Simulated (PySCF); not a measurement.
Isomers of C5H14OSi3.

All values: PBE0/pcSseg-1 (PySCF) at GFN2-xTB geometries, gas phase, one conformer each.

Task: Rank by dipole moment, highest first.
A. `[CH3:1][C:2](=[O:3])[Si@@H:4]1[CH2:5][C@@H:6]([CH2:7][SiH3:8])[SiH2:9]1` with C1–C2–Si4–C5 30°, C5–C6–C7–Si8 -64°, C2–Si4–C5–C6 -103°, Si4–C5–C6–C7 -137°, C5–C6–Si9–Si4 10°, C2–Si4–Si9–C6 104°
B. `[O:1]=[CH:2][C:3]([SiH3:4])([SiH3:5])[SiH2:6][CH:7]1[CH2:8][CH2:9]1` with O1–C2–C3–Si4 121°, C2–C3–Si6–C7 68°, C3–Si6–C7–C8 161°
C. `[OH:1][CH2:2][CH2:3][C:4]1=[C:5]([CH2:6][SiH3:7])[SiH2:8][SiH2:9]1` with H–O1–C2–C3 -50°, O1–C2–C3–C4 63°, C2–C3–C4–C5 -99°, C4–C5–C6–Si7 -90°
D. `[CH:1]#[C:2][SiH2:3][C@@H:4]([SiH3:5])[SiH2:6][O:7][CH2:8][CH3:9]` with C2–Si3–C4–Si5 -66°, Si3–C4–Si6–O7 52°, C4–Si6–O7–C8 -171°, Si6–O7–C8–C9 -64°
E. `[CH3:1][O:2][CH2:3][C:4]1=[CH:5][SiH2:6][C:7]1([SiH3:8])[SiH3:9]` with C1–O2–C3–C4 168°, O2–C3–C4–C5 130°
F. `[CH3:1][C@@H:2]1[CH2:3][SiH2:4][C@H:5]2[SiH2:6][O:7][SiH2:8][C@@H:9]12` with C1–C2–C3–Si4 -161°, C2–C3–Si4–C5 15°, C3–Si4–C5–Si6 -109°, Si4–C5–Si6–O7 143°

Result: A (2.52 D), E (2.27 D), B (2.00 D), F (1.82 D), D (1.59 D), C (1.16 D).

Task: Rank by HOMO–LUMO gap, highest first.
A. `[SiH3:1][C@@H:2]1[CH2:3][CH2:4][C@@H:5]2[SiH2:6][O:7][SiH2:8][C@H:9]12` with Si1–C2–C3–C4 -162°, C2–C3–C4–C5 13°, C3–C4–C5–Si6 130°, C4–C5–Si6–O7 -92°
B. `[CH3:1][C@@H:2]1[SiH2:3][CH2:4][C@H:5]2[SiH2:6][O:7][SiH2:8][C@@H:9]12` with C1–C2–Si3–C4 -138°, C2–Si3–C4–C5 -9°, Si3–C4–C5–Si6 -90°, C4–C5–Si6–O7 153°
C. `[O:1]=[CH:2][C:3]([SiH3:4])([SiH3:5])[SiH2:6][CH:7]1[CH2:8][CH2:9]1` with O1–C2–C3–Si4 121°, C2–C3–Si6–C7 68°, C3–Si6–C7–C8 161°
D. `[CH3:1][C:2](=[O:3])[Si@@H:4]1[CH2:5][C@@H:6]([CH2:7][SiH3:8])[SiH2:9]1` with C1–C2–Si4–C5 30°, C5–C6–C7–Si8 -64°, C2–Si4–C5–C6 -103°, Si4–C5–C6–C7 -137°, C5–C6–Si9–Si4 10°, C2–Si4–Si9–C6 104°
E. `[OH:1][CH2:2][CH2:3][C:4]1=[C:5]([CH2:6][SiH3:7])[SiH2:8][SiH2:9]1` with H–O1–C2–C3 -50°, O1–C2–C3–C4 63°, C2–C3–C4–C5 -99°, C4–C5–C6–Si7 -90°

Result: A (8.08 eV), B (7.77 eV), E (6.66 eV), C (6.48 eV), D (5.40 eV).

Task: Rank by HOMO energy, highest first.
A. `[CH3:1][O:2][CH2:3][C:4]1=[CH:5][SiH2:6][C:7]1([SiH3:8])[SiH3:9]` with C1–O2–C3–C4 168°, O2–C3–C4–C5 130°
B. `[SiH3:1][C@@H:2]1[CH2:3][CH2:4][C@@H:5]2[SiH2:6][O:7][SiH2:8][C@H:9]12` with Si1–C2–C3–C4 -162°, C2–C3–C4–C5 13°, C3–C4–C5–Si6 130°, C4–C5–Si6–O7 -92°
C. `[CH3:1][C@@H:2]1[SiH2:3][CH2:4][C@H:5]2[SiH2:6][O:7][SiH2:8][C@@H:9]12` with C1–C2–Si3–C4 -138°, C2–Si3–C4–C5 -9°, Si3–C4–C5–Si6 -90°, C4–C5–Si6–O7 153°
D. `[OH:1][CH2:2][CH2:3][C:4]1=[C:5]([CH2:6][SiH3:7])[SiH2:8][SiH2:9]1` with H–O1–C2–C3 -50°, O1–C2–C3–C4 63°, C2–C3–C4–C5 -99°, C4–C5–C6–Si7 -90°
E. `[CH3:1][C:2](=[O:3])[Si@@H:4]1[CH2:5][C@@H:6]([CH2:7][SiH3:8])[SiH2:9]1` with C1–C2–Si4–C5 30°, C5–C6–C7–Si8 -64°, C2–Si4–C5–C6 -103°, Si4–C5–C6–C7 -137°, C5–C6–Si9–Si4 10°, C2–Si4–Si9–C6 104°
F. `[CH3:1][C@@H:2]1[CH2:3][SiH2:4][C@H:5]2[SiH2:6][O:7][SiH2:8][C@@H:9]12` with C1–C2–C3–Si4 -161°, C2–C3–Si4–C5 15°, C3–Si4–C5–Si6 -109°, Si4–C5–Si6–O7 143°

Result: E (-6.67 eV), A (-7.03 eV), D (-7.22 eV), C (-7.57 eV), F (-7.76 eV), B (-7.97 eV).

All values together:

| SMILES | μ (D) | HOMO (eV) | LUMO (eV) | lowest IAO charge (e) | highest IAO charge (e) | lowest Hirshfeld charge (e) | highest Hirshfeld charge (e) |
| --- | --- | --- | --- | --- | --- | --- | --- |
| CCOC1=C[SiH2]C1([SiH3])[SiH3] | 2.02 | -6.68 | 0.09 | -0.751 (C) | +0.765 (Si) | -0.236 (C) | +0.339 (Si) |
| COCC1=C[SiH2]C1([SiH3])[SiH3] | 2.27 | -7.03 | -0.39 | -0.740 (C) | +0.755 (Si) | -0.230 (C) | +0.346 (Si) |
| C#C[SiH2][C@@H]([SiH3])[SiH2]OCC | 1.59 | -8.04 | -0.02 | -0.939 (C) | +0.992 (Si) | -0.278 (C) | +0.376 (Si) |
| O=CC([SiH3])([SiH3])[SiH2]C1CC1 | 2.00 | -7.66 | -1.18 | -0.797 (C) | +0.754 (Si) | -0.235 (C) | +0.315 (Si) |
| CC(=O)[Si@@H]1C[C@@H](C[SiH3])[SiH2]1 | 2.52 | -6.67 | -1.27 | -0.533 (C) | +0.591 (Si) | -0.225 (O) | +0.310 (Si) |
| OCCC1=C(C[SiH3])[SiH2][SiH2]1 | 1.16 | -7.22 | -0.56 | -0.550 (O) | +0.615 (Si) | -0.233 (O) | +0.321 (Si) |
| C[C@@H]1C[SiH2][C@H]2[SiH2]O[SiH2][C@H]21 | 1.82 | -7.76 | 0.28 | -0.889 (O) | +0.989 (Si) | -0.319 (O) | +0.397 (Si) |
| [SiH3][C@@H]1CC[C@@H]2[SiH2]O[SiH2][C@H]12 | 2.06 | -7.97 | 0.11 | -0.888 (O) | +0.992 (Si) | -0.320 (O) | +0.401 (Si) |
| C[C@@H]1[SiH2]C[C@H]2[SiH2]O[SiH2][C@@H]12 | 1.67 | -7.57 | 0.21 | -0.891 (O) | +0.983 (Si) | -0.319 (O) | +0.398 (Si) |

Conformers: `[CH3:1][CH2:2][O:3][C:4]1=[CH:5][SiH2:6][C:7]1([SiH3:8])[SiH3:9]` with C1–C2–O3–C4 180°, C2–O3–C4–C5 0°; `[CH3:1][O:2][CH2:3][C:4]1=[CH:5][SiH2:6][C:7]1([SiH3:8])[SiH3:9]` with C1–O2–C3–C4 168°, O2–C3–C4–C5 130°; `[CH:1]#[C:2][SiH2:3][C@@H:4]([SiH3:5])[SiH2:6][O:7][CH2:8][CH3:9]` with C2–Si3–C4–Si5 -66°, Si3–C4–Si6–O7 52°, C4–Si6–O7–C8 -171°, Si6–O7–C8–C9 -64°; `[O:1]=[CH:2][C:3]([SiH3:4])([SiH3:5])[SiH2:6][CH:7]1[CH2:8][CH2:9]1` with O1–C2–C3–Si4 121°, C2–C3–Si6–C7 68°, C3–Si6–C7–C8 161°; `[CH3:1][C:2](=[O:3])[Si@@H:4]1[CH2:5][C@@H:6]([CH2:7][SiH3:8])[SiH2:9]1` with C1–C2–Si4–C5 30°, C5–C6–C7–Si8 -64°, C2–Si4–C5–C6 -103°, Si4–C5–C6–C7 -137°, C5–C6–Si9–Si4 10°, C2–Si4–Si9–C6 104°; `[OH:1][CH2:2][CH2:3][C:4]1=[C:5]([CH2:6][SiH3:7])[SiH2:8][SiH2:9]1` with H–O1–C2–C3 -50°, O1–C2–C3–C4 63°, C2–C3–C4–C5 -99°, C4–C5–C6–Si7 -90°; `[CH3:1][C@@H:2]1[CH2:3][SiH2:4][C@H:5]2[SiH2:6][O:7][SiH2:8][C@@H:9]12` with C1–C2–C3–Si4 -161°, C2–C3–Si4–C5 15°, C3–Si4–C5–Si6 -109°, Si4–C5–Si6–O7 143°; `[SiH3:1][C@@H:2]1[CH2:3][CH2:4][C@@H:5]2[SiH2:6][O:7][SiH2:8][C@H:9]12` with Si1–C2–C3–C4 -162°, C2–C3–C4–C5 13°, C3–C4–C5–Si6 130°, C4–C5–Si6–O7 -92°; `[CH3:1][C@@H:2]1[SiH2:3][CH2:4][C@H:5]2[SiH2:6][O:7][SiH2:8][C@@H:9]12` with C1–C2–Si3–C4 -138°, C2–Si3–C4–C5 -9°, Si3–C4–C5–Si6 -90°, C4–C5–Si6–O7 153°.

Cost: 9 timed runs behind this (PBE0/pcSseg-1 NMR shielding; inputs of 23 atoms) took 67 s to 3.4 min of wall time each (median 1.8 min), on one thread of various Arm Neoverse and Intel Xeon processors (where recorded). Some hosts were shared, so the times are rough.
